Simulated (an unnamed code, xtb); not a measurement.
# CH2BClF: where a starting geometry ends

The starting geometry of this gas-phase doublet has its atoms placed at random.

```xyz
6

C    -0.9964    1.6259   -0.9783
B     0.2342   -1.0554    0.6307
Cl   -0.4401    1.0238    1.3118
F     0.3058    0.0146    0.0004
H    -0.8399   -0.6725    1.3470
H    -1.3070   -1.4133    0.2449
```

Question: Guess where an optimisation with r2SCAN-D4/def2-SVP ends from this start.

Answer: It ends as a structure with Cl3 bridging H5 and C1, given below by its coordinates. Distances that change by over a tenth: Cl3–F4 (1.82 → 3.95 Å). Contacts that open: B2–H5 (1.35 → 2.89 Å). Contacts that close: C1–B2 (3.36 → 1.55 Å), C1–Cl3 (2.43 → 1.77 Å), B2–H6 (1.63 → 1.23 Å), Cl3–H5 (1.74 → 1.38 Å).

The energy falls by 11.36 eV over 33 steps:

```json
{"step": "1", "E − E(last) (eV)": "11.362"}
{"step": "5", "E − E(last) (eV)": "4.573"}
{"step": "8", "E − E(last) (eV)": "4.053"}
{"step": "12", "E − E(last) (eV)": "4.001"}
{"step": "15", "E − E(last) (eV)": "3.970"}
{"step": "19", "E − E(last) (eV)": "1.643"}
{"step": "22", "E − E(last) (eV)": "0.487"}
{"step": "26", "E − E(last) (eV)": "0.108"}
{"step": "29", "E − E(last) (eV)": "0.004"}
{"step": "33", "E − E(last) (eV)": "0.000"}
```

Final geometry (Å):

```xyz
6

C    -0.1877    0.9645   -0.0572
B     0.0155   -0.5652   -0.1335
Cl   -1.3319    1.3157    1.2415
F     0.8457   -1.0648   -1.0437
H    -1.8307    0.2321    1.9410
H    -0.5545   -1.3591    0.6085
```

From the same start GFN2-xTB ends elsewhere, in pieces: BFH2 + CCl.

From so rough a start the end depends on the optimiser's path, so another program may land elsewhere. No frequencies were run, so the end isn't proven a minimum. Open shells are spin-unrestricted. Run with the unnamed code, 2.4 min on 2 threads of Intel(R) Xeon(R) 6975P-C (Granite Rapids), with other jobs on the host.
